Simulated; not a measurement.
The same substitution along the group F, Cl, Br, I.

Isolated molecules relaxed with PBE0-D4/def2-TZVP; ΔE leaves out vibrations. CCSD(T)/CBS is the MP2 limit (def2-TZVPP, def2-QZVPP) plus CCSD(T) − MP2 in def2-TZVPP, frozen cores. This one scheme is used for every species. Elements past krypton have def2 core potentials. For Br, I outer-core shells are correlated without core-valence functions, which leaves a few kJ/mol of doubt a bond. Scalar relativity is left out up to krypton. Each species was taken in one conformer, which may not be the lowest.

```json
{"reaction": "`CCCF` + `OB(O)O` → `CCOB(O)O` + `CF`", "CCSD(T)/CBS(def2) (kcal/mol)": "14.0"}
{"reaction": "`CCCCl` + `OB(O)O` → `CCOB(O)O` + `CCl`", "CCSD(T)/CBS(def2) (kcal/mol)": "12.7"}
{"reaction": "`CCCBr` + `OB(O)O` → `CCOB(O)O` + `CBr`", "CCSD(T)/CBS(def2) (kcal/mol)": "?"}
{"reaction": "`CCCI` + `OB(O)O` → `CCOB(O)O` + `CI`", "CCSD(T)/CBS(def2) (kcal/mol)": "12.1"}
```

Question: Fill in the missing values. (Estimate.)

Answer: the program gave: `CCCBr` + `OB(O)O` → `CCOB(O)O` + `CBr`: +12.7 kcal/mol.

Largest T1 diagnostic: 0.012, for `OB(O)O`.

Wall-clock times of runs on species here: CCSD(T)/def2-QZVPP single point (4 runs), 11 to 63 s each. They ran on 2 to 4 threads of AMD EPYC 7R13 or Arm Neoverse V1 (where recorded), plus one NVIDIA H100 GPU for one of the runs. Some shared hosts and GPUs; development build.
